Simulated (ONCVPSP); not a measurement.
# Scattering properties, ONCV potential for samarium (Sm)

ONCVPSP 4.0.1 input, shortened (lines: element, Z, core and valence counts, functional; n l f; lmax; l rc ep ncon nbas qcut; lloc lpopt rc5 dvloc0; l nproj debl; icmod fcfact rcfact), PBE, scalar-relativistic:

```
  Sm 62.00    9    4        4      upf
    1    0    2.00
    2    0    2.00
    2    1    6.00
    3    0    2.00
    3    1    6.00
    3    2   10.00
    4    0    2.00
    4    1    6.00
    4    2   10.00
    4    3    6.00
    5    0    2.00
    5    1    6.00
    6    0    1.00
    3
    0    2.65    0.00    4    8    5.90
    1    2.70    0.00    4    8    5.30
    2    2.30    0.35    3    6    3.90
    3    1.00    0.00    4    8   19.80
    4    2    0.95    0.00
    0    3    1.80
    1    2    1.20
    2    2    2.90
    3    2    1.80
    3    4.75    1.40
```

In the d channel the program set the typed energies aside and used 0.050, 2.950 Ha.

The phase is arctan(r·R′/R) of the radial function R(r), unwrapped; energies in Ha, scanned from -3 to 5 Ha. A pole is an energy at which the radial function vanishes at the test radius. The pseudo phase is shifted by a multiple of π to meet the all-electron one at the reference energy, and phase errors are pseudo minus all-electron; the curves can meet again beyond the range given. Levels narrower than the energy grid can be missing from the lists of poles.

| channel | radius (bohr) | reference energy (Ha) | poles, all-electron | poles, pseudo | unbroken range about the reference energy with phases within 0.05 rad | phase error 1 Ha above the reference energy (rad) |
| --- | --- | --- | --- | --- | --- | --- |
| s | 2.69 | -0.31 | -1.75, 1.73 | -1.75, 1.73 | the whole range | -0.000 |
| p | 2.74 | -1.08 | -0.93, 2.33 | -0.93, 2.19, 3.36 | below 2.5 | -0.000 |
| d | 2.33 | 0.05 | 0.77 | 0.77 | the whole range | -0.000 |
| f | 1.01 | -0.31 | 1.93 | 1.93 | the whole range | +0.000 |

Note: no bound ghost flagged; GHOST(+) flagged for s at 49.8 eV, p at 81.9 eV.

Phases in the f channel:

| E (Ha) | all-electron | pseudo |
| --- | --- | --- |
| -2.98 | 0.723 | 0.723 |
| -2.76 | 0.643 | 0.643 |
| -2.54 | 0.546 | 0.546 |
| -2.32 | 0.428 | 0.428 |
| -2.10 | 0.286 | 0.286 |
| -1.88 | 0.118 | 0.118 |
| -1.66 | -0.072 | -0.072 |
| -1.44 | -0.274 | -0.274 |
| -1.22 | -0.473 | -0.473 |
| -1.00 | -0.656 | -0.656 |
| -0.78 | -0.815 | -0.815 |
| -0.56 | -0.949 | -0.949 |
| -0.34 | -1.059 | -1.059 |
| -0.12 | -1.151 | -1.151 |
| 0.10 | -1.227 | -1.227 |
| 0.32 | -1.291 | -1.291 |
| 0.54 | -1.346 | -1.346 |
| 0.76 | -1.393 | -1.393 |
| 0.98 | -1.435 | -1.435 |
| 1.20 | -1.472 | -1.472 |
| 1.42 | -1.505 | -1.505 |
| 1.64 | -1.535 | -1.535 |
| 1.86 | -1.563 | -1.563 |
| 2.08 | -1.589 | -1.589 |
| 2.30 | -1.613 | -1.613 |
| 2.52 | -1.637 | -1.637 |
| 2.74 | -1.659 | -1.659 |
| 2.96 | -1.681 | -1.681 |
| 3.18 | -1.703 | -1.703 |
| 3.40 | -1.725 | -1.725 |
| 3.62 | -1.747 | -1.746 |
| 3.84 | -1.769 | -1.769 |
| 4.06 | -1.792 | -1.791 |
| 4.28 | -1.815 | -1.815 |
| 4.50 | -1.840 | -1.839 |
| 4.72 | -1.866 | -1.866 |
| 4.94 | -1.894 | -1.893 |

Cost: the ONCVPSP run behind this needed 6.5 s of wall time on one thread (processor not recorded).
